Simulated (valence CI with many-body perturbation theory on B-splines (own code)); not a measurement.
## Lr: electric-dipole lines

Level of theory: relativistic CI+MBPT: three valence electrons over a frozen Dirac-Fock core [Rn] 5f14, a basis of 9 s, 9 p, 10 d, 8 f, 5 g, 3 h, 1 i functions for each j, with the one-electron correlation potential Σ1, the two-electron term Σ2, the three-electron term Σ3, Breit, model QED; selected CI, second order for the rest, scaled by the run's own slope (own B-spline code, finite nucleus).

For open d shells near neutrality this method errs by about 400 cm⁻¹ on average, and by 1,000 to 3,000 in the worst levels.

Lines 1 to 50 of 115 in falling wavelength, among levels below 33324 cm⁻¹, chosen from the strongest by gf and those to the six lowest levels. Wavelengths and rates use the calculated energies, so an error of 400 cm⁻¹ moves a line at 24520 Å by 9.8 % and its rate by three times that or more. Electric multipoles are in the length gauge, E1 and E2 with the static RPA response of the core. Weak lines are less certain than strong ones. Lines between different terms over intervals too small for the method are left out, as are lines whose strength nearly cancels. Where a level lies close to another of its J and parity, the split of strength between their lines is uncertain. The highest levels of a list are the least certain.

Names give the largest LS component (configuration and term), which can be under half, so a name can repeat, a term be missing and a line seem to break the LS rules; names also repeat where a configuration has a term twice. Letters in brackets count levels of one name in rising energy.

```tsv
λ vac (Å)	Upper	Lower	A (s⁻¹)	S (a.u.)
24520	7s7p² ⁴P_1/2	6d7s7p ⁴F°_3/2	1.67e+03	2.43e-02
24500	7s²9p ²P°_1/2	7s²7d ²D_3/2	1.42e+06	2.06e+01
24240	7s²8p ²P°_3/2	6d²7s ⁴F_3/2	7.01e+03	1.97e-01
23150	7s²7p ²P°_3/2	6d7s² ²D_5/2	5.30e+05	1.30e+01
23140	6d²7s ²F_5/2	7s²8p ²P°_3/2	1.34e+05	4.92e+00
22990	6d7s7p ²F°_5/2	7s²7d ²D_3/2	2.18e+05	7.83e+00
22980	6d²7s ⁴F_3/2	6d7s7p ⁴F°_3/2	3.11e+05	7.44e+00
22730	7s²8p ²P°_3/2	7s7p² ⁴P_1/2	1.33e+05	3.08e+00
22720	6d7s7p ²D°_3/2	6d²7s ⁴F_5/2	8.24e+04	1.91e+00
22490	6f7s² ²F°_7/2	6d²7s ⁴F_9/2	2.69e+04	1.21e+00
22340	6f7s² ²F°_5/2	7s²7d ²D_3/2	8.93e+06	2.95e+02
22320	6d²7s ²D_3/2	7s²8p ²P°_1/2	9.14e+04	2.01e+00
21870	6d²7s ²D_3/2	6d7s7p ⁴P°_5/2	8.34e+03	1.72e-01
21820	6d7s7p ²F°_5/2	7s²7d ²D_5/2 [a]	2.23e+02	6.87e-03
21800	7s²9s ²S_1/2	6d7s7p ⁴D°_3/2	8.04e+05	8.22e+00
21690	6d7s7p ⁴D°_5/2	6d²7s ⁴F_5/2	1.67e+04	5.04e-01
21230	6f7s² ²F°_5/2	7s²7d ²D_5/2 [a]	3.03e+05	8.59e+00
21210	6d7s7p ⁴D°_1/2	7s²8s ²S_1/2	1.23e+06	1.16e+01
21080	6f7s² ²F°_7/2	7s²7d ²D_5/2 [a]	4.46e+06	1.65e+02
20980	7s²9p ²P°_1/2	6d²7s ⁴P_3/2	8.57e+04	7.82e-01
20730	6d²7s ⁴F_7/2	6d7s7p ⁴F°_5/2	9.79e+02	3.44e-02
19870	6d7s7p ²F°_5/2	6d²7s ⁴P_3/2	6.72e+04	1.56e+00
19380	6f7s² ²F°_5/2	6d²7s ⁴P_3/2	4.64e+05	1.00e+01
19310	6d7s7p ⁴D°_7/2	6d²7s ⁴F_7/2	2.72e+03	7.75e-02
18840	7s²9s ²S_1/2	6d7s7p ⁴D°_1/2	8.33e+05	5.50e+00
18800	6d²7s ⁴F_5/2	6d7s7p ⁴F°_3/2	1.09e+04	2.15e-01
18630	6d7s7p ²D°_3/2	6d²7s ⁴F_3/2	2.56e+03	3.26e-02
18480	6d²7s ²D_3/2	6d7s7p ⁴D°_3/2	7.59e+03	9.46e-02
18410	6d7s7p ⁴D°_3/2	7s²8s ²S_1/2	9.08e+05	1.12e+01
17930	6d7s7p ⁴D°_5/2	6d²7s ⁴F_3/2	5.25e+00	8.97e-05
17720	6d7s7p ²D°_3/2	7s7p² ⁴P_1/2	1.23e+03	1.35e-02
17640	6d²7s ²F_5/2	6d7s7p ⁴P°_5/2	2.73e+03	4.43e-02
17530	6d7s7p ⁴F°_9/2	6d²7s ⁴F_7/2	6.62e+04	1.76e+00
16950	6d²7s ²F_5/2	6d7s7p ⁴F°_7/2	3.44e+02	4.96e-03
16900	6d²7s ⁴P_3/2	6d7s7p ⁴F°_5/2	1.50e+04	1.43e-01
16330	6d7s7p ²F°_5/2	6d²7s ⁴F_7/2	3.10e+05	4.00e+00
16310	6d²7s ²D_3/2	6d7s7p ⁴D°_1/2	1.57e+05	1.35e+00
15990	6f7s² ²F°_5/2	6d²7s ⁴F_7/2	1.29e+04	1.57e-01
15910	6f7s² ²F°_7/2	6d²7s ⁴F_7/2	2.86e+03	4.54e-02
15720	7s²8p ²P°_1/2	7s²8s ²S_1/2	8.82e+06	3.38e+01
15700	7s²7d ²D_5/2 [a]	6d7s7p ⁴F°_5/2	4.83e+03	5.54e-02
15360	6d²7s ²F_5/2	6d7s7p ⁴D°_3/2	9.40e+04	1.01e+00
15150	7s²7d ²D_3/2	6d7s7p ⁴F°_5/2	3.66e+03	2.51e-02
14620	6d7s7p ⁴P°_3/2	6d²7s ⁴F_5/2	3.36e+05	2.08e+00
14440	6d7s7p ⁴D°_7/2	6d²7s ⁴F_5/2	7.79e+02	9.25e-03
13810	7s²7d ²D_5/2 [b]	6d7s7p ⁴F°_5/2	6.19e+02	4.83e-03
13280	6d7s7p ⁴P°_1/2	6d²7s ⁴F_3/2	1.87e+05	4.32e-01
13130	7s²8p ²P°_3/2	7s²8s ²S_1/2	1.43e+07	6.36e+01
12820	6d7s7p ⁴P°_1/2	7s7p² ⁴P_1/2	1.57e+05	3.27e-01
12810	6d7s7p ⁴P°_3/2	6d²7s ⁴F_3/2	1.55e+05	6.45e-01
```

Cost: the run behind this took 3.4 min (wall time) on one thread of Intel Xeon at 2.3 GHz. The host was shared with other jobs, which can slow a run.
